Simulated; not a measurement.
`COCCS` + `BO` → `BOCCS` + CH₃OH  (substitution at a C–O bond)

Program: an electronic-structure code. Geometries: PBE0-D4/def2-TZVP. ΔE: electronic, gas phase. CBS: MP2 limit from def2 TZ/QZ plus the TZ coupled-cluster correction, frozen cores. This one scheme is used for every species. Functionals use def2-TZVPP. One conformer a species, not always the lowest.

`COCCS`:

Z-matrix (Å, degrees):
```
C
O 1 1.401
H 1 1.090 2 107.6
H 1 1.099 2 111.5 3 -119.3
H 1 1.099 2 111.4 3 119.4
C 2 1.402 1 112.6 3 -179.9
C 6 1.508 2 108.7 1 176.2
H 6 1.100 2 110.5 1 55.2
H 6 1.103 2 110.0 1 -63.9
S 7 1.810 6 113.5 2 -65.6
H 7 1.092 6 110.2 2 58.0
H 7 1.092 6 109.6 2 176.6
H 10 1.342 7 95.6 6 55.6
```

`BO`:

```xyz
5

B     0.212    0.096    0.351
O    -0.165   -0.669   -0.693
H     1.019   -0.373    1.099
H    -0.253    1.193    0.506
H    -0.813   -0.247   -1.263
```

`BOCCS`:

Z-matrix (Å, degrees):
```
C
O 1 1.419
C 1 1.513 2 109.6
H 1 1.092 2 108.0 3 119.8
H 1 1.096 2 110.1 3 -121.9
B 2 1.341 1 122.2 3 112.8
S 3 1.806 1 112.4 2 175.1
H 3 1.091 1 111.0 2 -60.9
H 3 1.092 1 109.9 2 57.9
H 6 1.196 2 117.0 1 -179.1
H 6 1.203 2 120.1 1 0.9
H 7 1.343 3 96.9 1 67.5
```

CH₃OH:

```xyz
6

C     0.117   -0.211   -0.262
O    -0.679    0.175    0.835
H    -0.210   -1.208   -0.560
H     1.183   -0.265   -0.006
H    -0.003    0.458   -1.123
H    -0.407    1.051    1.116
```

```
             level  ΔE (kJ/mol)  difference from CCSD(T)/CBS
       LDA (SPW92)         18.8                          5.7
        r2SCANh-D4         15.9                          2.8
            B2PLYP         13.6                          0.5
              BLYP         11.0                         -2.1
            r2SCAN         15.5                          2.4
              PBE0         13.7                          0.6
RPA@PBE/def2-TZVPP         13.2                          0.1
  CCSD(T)/def2-SVP         22.3                          9.2
     HF/def2-TZVPP         11.8                         -1.3
      HF/CBS(def2)         11.0                         -2.1
       CCSD(T)/CBS         13.1                            0
```

Largest T1 diagnostic among the species: 0.014.

At CCSD(T), def2-SVP lies +9.2 kJ/mol from the extrapolated value and def2-TZVPP +1.6 kJ/mol. Leaving LDA and LC-ωPBE aside and taking each functional with its dispersion term where it has one, the values, not all of them listed here, spread over 3.5 kJ/mol, from B2PLYP to B97M-V. LDA lies +5.4 kJ/mol from PBE without D4.

CCSD(T)/CBS has its own doubt, a few kJ/mol and more with outer-core shells, so smaller differences from it don't rank the levels.

Wall times of runs on species here (5 to 13 atoms): PBE0-D4/def2-TZVPP single point (4 runs), 0.65 to 2.8 s each on 2 to 4 threads; CCSD(T)/def2-SVP single point (4 runs), 0.3 to 6 s each on 2 to 4 threads; LC-wPBE/def2-TZVPP single point (2 runs), 2.3 to 3.4 s each on 4 threads; B97M-V/def2-TZVPP single point (4 runs), 2.5 to 12 s each on 2 to 4 threads; CCSD(T)/def2-TZVPP single point (4 runs), 2.5 s to 2.8 min each on 2 to 4 threads; PBE0-D4/def2-TZVP vibrational analysis (4 runs), 13 s to 2.9 min each on 2 to 4 threads. They ran on Arm Neoverse V2 or Intel Xeon 6975P-C (where recorded). Some hosts were shared, so the times are rough. The program was a development build.
